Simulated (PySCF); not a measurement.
A geometry optimisation, step by step.

Compound: ZnMe2(THF)2, C10H22O2Zn (singlet state).
Bonds: Zn1–C2, Zn1–C6, Zn1–O10, Zn1–O23, O10–C11, O10–C14, C11–C12, C12–C13, C13–C14, O23–C24, O23–C27, C24–C25, C25–C26, C26–C27. Hydrogens: H3, H4, H5 on C2; H7, H8, H9 on C6; H15, H16 on C11; H17, H18 on C12; H19, H20 on C13; H21, H22 on C14; H28, H29 on C24; H30, H31 on C25; H32, H33 on C26; H34, H35 on C27.

Method: PySCF, PBE0-D3(BJ)/def2-SVP geometry optimisation, gas phase; density fitting, grid level 1; the optimiser is geomeTRIC in internal coordinates, started from a GFN2-xTB structure with every atom displaced at random (about 0.03 Å). 5 of its 14 geometries are shown. The frame can shift and turn from step to step; on so coarse a grid that alone can change the energy by a few meV, and forces under 0.02 eV/Å are noise.

Step 0: E = -63199.9263 eV, largest atomic force 5.842 eV/Å
```
atom  x, y, z in Å  |  force x, y, z in eV/Å
Zn1     1.138   -0.094    0.770   -0.328   0.379   0.288
C2      0.275   -0.130    2.652    5.076  -1.357  -1.730
H3      0.303   -1.116    3.076    0.187  -0.967   0.499
H4     -0.664    0.157    2.651   -5.597   1.647  -0.311
H5      0.775    0.541    3.323    0.756   0.536   0.670
C6      2.615    0.088   -0.604    1.659   0.456   3.300
H7      3.486   -0.586   -0.335   -0.693   0.403  -0.171
H8      3.096    1.088   -0.713   -0.388  -0.190   0.150
H9      2.294   -0.211   -1.532   -1.029  -0.893  -2.921
O10    -0.509    1.545   -0.104   -0.035   0.189  -0.427
C11    -0.578    1.664   -1.516    1.093   1.474   0.469
C12     0.384    2.856   -1.882   -2.721   0.225  -0.670
C13     0.413    3.655   -0.605    2.907  -1.655   2.367
C14    -0.514    2.885    0.377    3.136  -1.527  -2.498
H15    -1.600    1.849   -1.849   -0.465   0.207  -0.015
H16    -0.233    0.766   -1.943    0.404  -1.645  -0.585
H17     1.341    2.526   -2.243    0.704  -0.291  -0.059
H18    -0.097    3.480   -2.674    0.332  -0.466   0.079
H19     1.507    3.531   -0.186   -1.881   0.675  -0.548
H20     0.156    4.695   -0.658   -0.118   0.883  -0.226
H21    -0.185    2.847    1.365    0.591   0.176   2.160
H22    -1.449    3.254    0.274   -3.805   1.473   0.011
O23    -0.285   -1.521   -0.524   -0.942  -1.653   1.226
C24    -1.678   -1.635   -0.093    2.971  -1.167   1.664
C25    -1.697   -2.844    0.938   -3.777   2.380  -1.370
C26    -0.502   -3.579    0.637    2.034  -2.276   0.564
C27     0.133   -2.943   -0.513    0.766   2.599  -3.526
H28    -2.256   -1.833   -0.928   -1.558  -0.577  -2.202
H29    -1.940   -0.703    0.322   -0.491   1.487   0.749
H30    -1.761   -2.390    1.903    0.235   0.120   1.186
H31    -2.668   -3.402    0.786    0.878   0.276   0.146
H32     0.228   -3.618    1.433    0.241   0.257   0.823
H33    -0.682   -4.627    0.431   -0.213  -0.609  -0.245
H34     1.239   -2.892   -0.556   -0.268  -0.360   0.168
H35    -0.228   -3.301   -1.530    0.337  -0.208   0.984
```

Step 3: E = -63201.7867 eV, largest atomic force 0.202 eV/Å
```
atom  x, y, z in Å  |  force x, y, z in eV/Å
Zn1     1.056   -0.038    0.730   -0.027   0.077  -0.025
C2      0.278   -0.108    2.553   -0.067  -0.030   0.020
H3      0.342   -1.111    3.010   -0.002   0.011   0.004
H4     -0.791    0.184    2.561    0.096  -0.034   0.011
H5      0.802    0.574    3.246   -0.023   0.001   0.015
C6      2.536    0.117   -0.580   -0.016  -0.114  -0.079
H7      3.372   -0.566   -0.347    0.019   0.024  -0.013
H8      2.968    1.133   -0.611    0.013   0.010   0.018
H9      2.209   -0.127   -1.608    0.020   0.027   0.053
O10    -0.483    1.422   -0.158   -0.026   0.046  -0.032
C11    -0.514    1.571   -1.566   -0.070  -0.056  -0.124
C12     0.369    2.785   -1.883    0.098  -0.077   0.045
C13     0.494    3.505   -0.526   -0.025   0.078   0.012
C14    -0.466    2.732    0.374   -0.065   0.068   0.099
H15    -1.560    1.752   -1.882    0.027  -0.016   0.001
H16    -0.173    0.624   -2.003    0.012   0.023   0.004
H17     1.359    2.468   -2.240   -0.034  -0.015  -0.018
H18    -0.082    3.416   -2.661   -0.018   0.016   0.003
H19     1.521    3.426   -0.141   -0.008  -0.011   0.003
H20     0.241    4.575   -0.582    0.002  -0.030   0.019
H21    -0.159    2.667    1.428    0.001  -0.004  -0.027
H22    -1.490    3.158    0.335    0.089  -0.023  -0.004
O23    -0.301   -1.477   -0.458    0.003  -0.007   0.032
C24    -1.650   -1.566   -0.041   -0.172   0.106  -0.006
C25    -1.710   -2.735    0.946   -0.022  -0.028   0.116
C26    -0.432   -3.538    0.644    0.061   0.004  -0.017
C27     0.171   -2.804   -0.555    0.120  -0.156  -0.012
H28    -2.289   -1.758   -0.925    0.029   0.013   0.030
H29    -1.918   -0.591    0.386   -0.038  -0.021  -0.003
H30    -1.700   -2.374    1.984   -0.011   0.030  -0.025
H31    -2.625   -3.331    0.813    0.002   0.021  -0.027
H32     0.257   -3.503    1.500    0.006   0.021  -0.002
H33    -0.628   -4.598    0.424    0.006   0.040  -0.021
H34     1.269   -2.771   -0.563    0.013  -0.009  -0.029
H35    -0.175   -3.250   -1.507    0.007   0.015  -0.022
```

Step 6: E = -63201.8013 eV, largest atomic force 0.065 eV/Å
```
atom  x, y, z in Å  |  force x, y, z in eV/Å
Zn1     1.022   -0.022    0.708    0.002   0.000  -0.003
C2      0.276   -0.122    2.547    0.029  -0.009   0.011
H3      0.399   -1.120    3.004    0.011  -0.001  -0.011
H4     -0.802    0.110    2.573   -0.046   0.005   0.000
H5      0.765    0.586    3.240    0.004  -0.001  -0.014
C6      2.514    0.117   -0.598    0.012   0.030   0.036
H7      3.333   -0.594   -0.394   -0.017  -0.021   0.006
H8      2.979    1.119   -0.576   -0.003  -0.004  -0.011
H9      2.189   -0.063   -1.638   -0.005  -0.005  -0.025
O10    -0.537    1.417   -0.179    0.004  -0.003  -0.011
C11    -0.526    1.570   -1.590    0.024  -0.005   0.027
C12     0.393    2.765   -1.872   -0.032   0.029  -0.008
C13     0.510    3.475   -0.508    0.001  -0.040  -0.005
C14    -0.483    2.719    0.372    0.035  -0.007  -0.013
H15    -1.557    1.762   -1.938   -0.008   0.010  -0.005
H16    -0.179    0.620   -2.015   -0.014  -0.004  -0.005
H17     1.376    2.426   -2.224    0.015   0.005   0.008
H18    -0.032    3.418   -2.648    0.005  -0.008   0.004
H19     1.528    3.369   -0.107    0.005  -0.001   0.009
H20     0.279    4.549   -0.558    0.008   0.013  -0.004
H21    -0.184    2.624    1.425   -0.005   0.011   0.010
H22    -1.488    3.178    0.332   -0.036   0.017  -0.003
O23    -0.334   -1.452   -0.467    0.001  -0.022   0.013
C24    -1.677   -1.566   -0.025    0.037  -0.006   0.006
C25    -1.688   -2.726    0.976    0.035   0.011  -0.054
C26    -0.391   -3.500    0.657   -0.046   0.038  -0.003
C27     0.170   -2.772   -0.564    0.004   0.045  -0.002
H28    -2.322   -1.780   -0.897   -0.023  -0.014  -0.006
H29    -1.964   -0.594    0.396   -0.004   0.003   0.004
H30    -1.672   -2.347    2.006   -0.001  -0.012   0.012
H31    -2.588   -3.345    0.856   -0.002  -0.009   0.018
H32     0.314   -3.431    1.498    0.005  -0.007  -0.002
H33    -0.567   -4.566    0.451    0.015  -0.010   0.016
H34     1.266   -2.710   -0.601    0.002  -0.009   0.004
H35    -0.185   -3.230   -1.507   -0.014  -0.019  -0.001
```

Step 10: E = -63201.8107 eV, largest atomic force 0.030 eV/Å
```
atom  x, y, z in Å  |  force x, y, z in eV/Å
Zn1     0.964   -0.003    0.673    0.002  -0.001   0.003
C2      0.250   -0.125    2.524   -0.013   0.004  -0.012
H3      0.480   -1.100    2.991   -0.006   0.004   0.010
H4     -0.845    0.008    2.575    0.016   0.002  -0.003
H5      0.693    0.637    3.189   -0.002   0.005   0.005
C6      2.470    0.108   -0.620   -0.007  -0.007  -0.013
H7      3.221   -0.680   -0.438    0.007   0.006  -0.003
H8      3.015    1.066   -0.550    0.002  -0.002   0.002
H9      2.149   -0.004   -1.671   -0.003  -0.001   0.009
O10    -0.590    1.445   -0.197    0.005  -0.007   0.009
C11    -0.540    1.613   -1.606   -0.008   0.003  -0.006
C12     0.428    2.778   -1.854    0.009  -0.006   0.001
C13     0.546    3.460   -0.477   -0.002   0.023   0.000
C14    -0.505    2.742    0.366   -0.015   0.001   0.004
H15    -1.555    1.850   -1.974    0.001   0.001   0.002
H16    -0.223    0.654   -2.035    0.002   0.001   0.000
H17     1.406    2.410   -2.192   -0.003  -0.001  -0.001
H18     0.041    3.458   -2.626   -0.001   0.002  -0.002
H19     1.547    3.297   -0.051   -0.002  -0.012  -0.004
H20     0.373    4.545   -0.517    0.003  -0.004   0.006
H21    -0.247    2.631    1.428   -0.002  -0.002  -0.003
H22    -1.491    3.240    0.293    0.012  -0.008  -0.005
O23    -0.374   -1.455   -0.496   -0.001   0.005  -0.005
C24    -1.697   -1.606   -0.007   -0.017   0.001  -0.001
C25    -1.634   -2.746    1.017   -0.016   0.001   0.023
C26    -0.316   -3.471    0.680    0.025  -0.017  -0.005
C27     0.169   -2.760   -0.583    0.000  -0.021   0.004
H28    -2.365   -1.863   -0.851    0.008   0.004   0.003
H29    -2.005   -0.636    0.405    0.003  -0.001   0.000
H30    -1.607   -2.349    2.040    0.000   0.001  -0.003
H31    -2.511   -3.405    0.937    0.004   0.001  -0.012
H32     0.413   -3.340    1.492   -0.002   0.012   0.000
H33    -0.445   -4.551    0.519   -0.003   0.003  -0.002
H34     1.261   -2.666   -0.667    0.000   0.002  -0.004
H35    -0.212   -3.257   -1.495    0.002   0.009   0.001
```

Step 13: E = -63201.8125 eV, largest atomic force 0.023 eV/Å
```
atom  x, y, z in Å  |  force x, y, z in eV/Å
Zn1     0.956    0.001    0.667   -0.002  -0.013  -0.001
C2      0.233   -0.087    2.516    0.014   0.009   0.011
H3      0.462   -1.047    3.013    0.002   0.000  -0.003
H4     -0.863    0.041    2.555   -0.013   0.002  -0.005
H5      0.664    0.695    3.166    0.000  -0.001  -0.002
C6      2.456    0.086   -0.634    0.002   0.002   0.006
H7      3.197   -0.715   -0.459   -0.001   0.001  -0.001
H8      3.021    1.033   -0.571   -0.005   0.003  -0.001
H9      2.122   -0.021   -1.681    0.001  -0.001  -0.007
O10    -0.605    1.440   -0.206   -0.009   0.002  -0.005
C11    -0.547    1.624   -1.612    0.001   0.001   0.002
C12     0.435    2.781   -1.843    0.001   0.005   0.004
C13     0.553    3.444   -0.455    0.007  -0.018  -0.004
C14    -0.519    2.733    0.365    0.002   0.004  -0.003
H15    -1.559    1.879   -1.980    0.001  -0.004  -0.005
H16    -0.240    0.667   -2.054    0.003  -0.003   0.005
H17     1.411    2.405   -2.179    0.001   0.001  -0.004
H18     0.060    3.474   -2.609   -0.003   0.001   0.005
H19     1.545    3.248   -0.023   -0.001   0.006   0.005
H20     0.406    4.533   -0.478   -0.001   0.002  -0.005
H21    -0.284    2.616    1.432    0.004  -0.003   0.001
H22    -1.498    3.240    0.274   -0.007   0.003   0.004
O23    -0.379   -1.457   -0.498   -0.001   0.001   0.000
C24    -1.695   -1.625    0.005    0.004  -0.001   0.000
C25    -1.607   -2.764    1.028    0.015  -0.002  -0.010
C26    -0.275   -3.463    0.687   -0.016   0.016  -0.005
C27     0.180   -2.755   -0.588   -0.002  -0.001   0.006
H28    -2.367   -1.890   -0.833   -0.005  -0.001   0.000
H29    -2.011   -0.659    0.419    0.003   0.001   0.002
H30    -1.586   -2.367    2.052   -0.005  -0.003   0.004
H31    -2.470   -3.440    0.947    0.000  -0.002   0.001
H32     0.459   -3.302    1.489    0.003  -0.002   0.000
H33    -0.381   -4.547    0.540    0.005  -0.004   0.006
H34     1.268   -2.647   -0.693    0.000   0.000   0.001
H35    -0.212   -3.261   -1.492   -0.001  -0.002   0.000
```

**Question.** Summarise the path.

**Answer.** The energy falls by 181.99 kJ/mol from step 0 to step 13; nine tenths of that is first reached at step 1. It falls at every step. The largest force goes from 5.842 to 0.023 eV/Å. Among the bonds Zn1–O10 changes most, from 2.482 to 2.296 Å; the atoms move by 0.219 Å rms after alignment.

**Question.** Follow the three bonds and two angles with the largest change from start to end.

**Answer.** 
```
step  E above end (kJ/mol)  largest force (eV/Å)  Zn1–O10 (Å)  C2–H4 (Å)  C25–C26 (Å)  Zn1–O10–C14 (°)  O23–C27–H35 (°)
   0                181.99                 5.842        2.482      0.981        1.435            120.3            101.9
   1                 14.19                 1.324        2.317      1.098        1.517            120.5            108.0
   2                  5.32                 0.455        2.371      1.109        1.532            115.5            108.4
   3                  2.49                 0.202        2.299      1.108        1.540            115.8            109.5
   4                  1.89                 0.096        2.312      1.105        1.543            115.0            109.6
   5                  1.56                 0.045        2.304      1.104        1.544            114.5            109.4
   6                  1.09                 0.065        2.299      1.103        1.544            113.6            109.3
   7                  0.77                 0.063        2.293      1.104        1.543            113.1            109.2
   8                  0.46                 0.048        2.294      1.105        1.542            112.7            109.3
   9                  0.29                 0.037        2.293      1.105        1.541            112.7            109.3
  10                  0.17                 0.030        2.296      1.105        1.541            112.7            109.4
  11                  0.10                 0.031        2.294      1.105        1.542            112.7            109.4
  12                  0.03                 0.022        2.296      1.104        1.542            112.5            109.4
  13                  0.00                 0.023        2.296      1.104        1.543            112.2            109.4
```

The cost below is that of the whole optimisation. On AMD EPYC 9R45, 2 threads, on a shared host, this took 5.7 min wall, 14 min CPU and 2.9 GiB of memory at its peak.
